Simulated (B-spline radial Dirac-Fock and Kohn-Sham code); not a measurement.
Db⁸⁵⁺: scattering cross sections and density moments

System: the Db⁸⁵⁺ ion, configuration [Ar] 3d2 (predicted ground configuration).

Method: configuration-average Dirac-Fock orbitals. Computed with a radial finite-basis atomic code.

| Quantity | Value |
| --- | --- |
| Sum of ⟨r⟩ | 1.530 bohr |
| Sum of ⟨r²⟩ | 0.1758 bohr² |
| Sum of ⟨1/r⟩ | 723.82 per bohr |
| Langevin diamagnetic susceptibility | -0.139 × 10⁻⁶ cm³/mol |
| Lamb shielding (α²/3)Σ⟨1/r⟩ | 12850 ppm |

Coherent scattering is the Thomson cross section weighted by f₀², without anomalous dispersion; incoherent scattering is Klein-Nishina weighted by S. The Lamb formula is the non-relativistic shielding expression. Electron correlation is left out. A dash stands where the photon energy is too low for the impulse approximation behind that column.

```csv
hν (keV),coherent (b),incoherent (b),incoherent per electron (b)
2,265.7,–,–
5,263.3,–,–
8.0478,259.0,–,–
10,255.3,–,–
17.4793,235.4,–,–
20,227.2,–,–
50,128.1,–,–
100,57.86,4.985,0.249
```
